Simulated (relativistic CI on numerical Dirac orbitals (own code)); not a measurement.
**Level scheme of Pa²⁺**

Computed by Dirac-Coulomb-Breit CI, orbitals from a KLI potential per configuration, QED by a radiative potential, valence Slater integrals scaled by 0.8 (own radial code, finite nucleus).

Configurations in the expansion (outside the closed core [Rn]): 5f³.

The lowest level is 5f³ ⁴I°9/2, with 89 % of that term; Hund's rules for 5f³ give ⁴I° with J = 9/2, in agreement.

```tsv
No.	Configuration	Term	J	E (cm⁻¹)	%	Landé g	jj configuration (%)
1	5f³	⁴I°	9/2	0.0	89	0.747	5f5/2^3 (75)
2	5f³	⁴I°	11/2	2781.1	97	0.969	5f5/2^2 5f7/2 (92)
3	5f³	⁴I°	13/2	5455.0	97	1.102	5f5/2 5f7/2^2 (72)
4	5f³	⁴F°	3/2	7747.4	77	0.531	5f5/2^3 (65)
5	5f³	⁴I°	15/2	7987.6	91	1.188	5f5/2 5f7/2^2 (49)
6	5f³	²H°	9/2	8401.2	50	0.999	5f5/2^2 5f7/2 (68)
7	5f³	⁴F°	5/2	9515.0	91	1.035	5f5/2^2 5f7/2 (74)
8	5f³	⁴S°	3/2	10300.1	75	1.768	5f5/2^2 5f7/2 (77)
9	5f³	⁴F°	7/2	10405.7	60	1.104	5f5/2^2 5f7/2 (84)
10	5f³	⁴G°	5/2	11778.9	94	0.592	5f5/2^3 (45)
11	5f³	⁴F°	9/2	12373.0	65	1.200	5f5/2 5f7/2^2 (86)
12	5f³	⁴G°	7/2	12607.7	48	1.033	5f5/2^2 5f7/2 (67)
13	5f³	²H°	11/2	12765.9	84	1.105	5f5/2 5f7/2^2 (73)
14	5f³	²K°	13/2	13275.3	94	0.942	5f5/2^2 5f7/2 (63)
15	5f³	⁴G°	7/2	14600.7	47	0.976	5f5/2 5f7/2^2 (71)
16	5f³	²D°	3/2	15092.0	37	1.137	5f5/2 5f7/2^2 (71)
17	5f³	⁴G°	9/2	15389.3	86	1.152	5f5/2 5f7/2^2 (75)
18	5f³	²K°	15/2	15655.0	70	1.049	5f5/2^2 5f7/2 (62)
19	5f³	²P°	1/2	16169.4	82	0.546	5f5/2^2 5f7/2 (71)
20	5f³	²D°	5/2	17274.1	88	1.188	5f5/2 5f7/2^2 (64)
21	5f³	⁴G°	11/2	17492.3	70	1.211	5f7/2^3 (34)
22	5f³	²G°	9/2	17769.1	58	1.140	5f7/2^3 (81)
23	5f³	⁴D°	3/2	19245.7	62	1.068	5f5/2^2 5f7/2 (77)
24	5f³	⁴D°	5/2	19389.5	59	1.272	5f5/2^2 5f7/2 (60)
25	5f³	²I°	11/2	19508.8	75	0.989	5f5/2^2 5f7/2 (52)
26	5f³	²D°	3/2	20741.6	46	1.077	5f7/2^3 (62)
27	5f³	⁴D°	1/2	20808.0	82	0.116	5f5/2 5f7/2^2 (71)
28	5f³	²L°	15/2	21023.5	78	0.970	5f5/2 5f7/2^2 (50)
29	5f³	²I°	13/2	21469.0	97	1.072	5f5/2 5f7/2^2 (92)
30	5f³	²L°	17/2	22334.9	100	1.058	5f5/2 5f7/2^2 (100)
31	5f³	⁴D°	7/2	22625.7	95	1.415	5f5/2 5f7/2^2 (69)
32	5f³	²H°	9/2	22808.2	92	0.927	5f5/2 5f7/2^2 (48)
33	5f³	²D°	3/2	24456.3	64	0.952	5f5/2 5f7/2^2 (62)
34	5f³	²F°	5/2	24792.9	47	1.077	5f5/2 5f7/2^2 (79)
35	5f³	²H°	11/2	25223.6	74	1.067	5f7/2^3 (55)
36	5f³	²D°	5/2	28299.1	51	1.062	5f7/2^3 (73)
37	5f³	²F°	7/2	28881.7	92	1.147	5f5/2 5f7/2^2 (42)
38	5f³	²G°	9/2	32478.3	97	1.105	5f5/2 5f7/2^2 (69)
39	5f³	²G°	7/2	33326.3	95	0.901	5f5/2 5f7/2^2 (50)
40	5f³	²F°	7/2	44811.0	96	1.137	5f5/2^2 5f7/2 (46)
41	5f³	²F°	5/2	45917.6	100	0.857	5f5/2 5f7/2^2 (86)
```

Energies count from the lowest computed level; ° marks odd parity. Filled j subshells are mostly left out of the jj labels.

The mean weight of the leading LS term, summed over parents, in these 41 levels is 77 %, and that of the leading jj configuration (from the same eigenvectors) 67 %.

One configuration and one scale for all Slater integrals: terms of lower spin can come out thousands of cm⁻¹ low, and their order can be wrong.

Landé's interval rule says that E(J) − E(J−1) = AJ with one A. For the ground term the intervals give A = 505.6, 411.4, 337.7 cm⁻¹ for J = 11/2, 13/2, 15/2; the multiplet is regular.

LS names give the leading component of a level, which can be under half, so a name can repeat, a term be missing and a line seem to break the LS rules.

Cost: the run behind this took 0.3 s of wall time on one thread (processor not recorded).
